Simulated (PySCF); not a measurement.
B(H)2(OH)(MeCN) (C2H6BNO), SMILES BO.CC#N (of its parts, which are bonded in the computed structure), neutral, multiplicity 1.

Geometry optimised at PBE-D3(BJ)/def2-SVP. The structure was generated by enumeration; whether it is a known compound was not checked.

These are PySCF with PBE-D3(BJ)/def2-SVP values and carry that method's errors.

Harmonic, unscaled wavenumbers; measured fundamentals usually lie a few per cent lower.

| mode | ν (cm⁻¹) | IR (km/mol) | moving atoms (share of kinetic energy) |
|---|---|---|---|
| 1 | 20 | 0.9 | H 91 % |
| 2 | 81 | 1.3 | O 31 %, N 29 %, C 23 %, H 16 % |
| 3 | 127 | 8.6 | H 38 %, N 31 %, C 24 % |
| 4 | 304 | 1.2 | C 46 %, O 23 %, H 16 %, B 9 % |
| 5 | 332 | 62.4 | H 67 %, C 24 % |
| 6 | 382 | 10.5 | C 32 %, H 27 %, N 22 %, B 17 % |
| 7 | 410 | 21.7 | H 34 %, C 27 %, N 22 %, B 15 % |
| 8 | 546 | 8.5 | B 39 %, N 36 %, O 14 % |
| 9 | 791 | 40.6 | H 68 %, B 23 % |
| 10 | 944 | 38.1 | H 78 %, C 9 %, N 8 % |
| 11 | 955 | 1.9 | H 41 %, C 34 %, N 20 % |
| 12 | 991 | 9.7 | H 66 %, C 34 % |
| 13 | 992 | 4.1 | H 70 %, C 30 % |
| 14 | 1020 | 43.7 | H 38 %, O 31 %, B 18 % |
| 15 | 1077 | 51.5 | H 77 %, B 11 % |
| 16 | 1111 | 123.7 | H 81 %, B 10 %, O 9 % |
| 17 | 1183 | 137.2 | H 56 %, B 38 % |
| 18 | 1331 | 1.5 | H 76 %, C 24 % |
| 19 | 1380 | 14.3 | H 97 % |
| 20 | 1384 | 14.3 | H 97 % |
| 21 | 2323 | 74.5 | H 57 %, C 25 %, N 15 % |
| 22 | 2353 | 89.5 | H 40 %, C 34 %, N 22 % |
| 23 | 2386 | 168.2 | H 87 %, B 9 % |
| 24 | 2981 | 0.6 | H 97 % |
| 25 | 3078 | 1.6 | H 90 %, C 10 % |
| 26 | 3081 | 2.8 | H 91 %, C 9 % |
| 27 | 3767 | 27.4 | H 94 % |
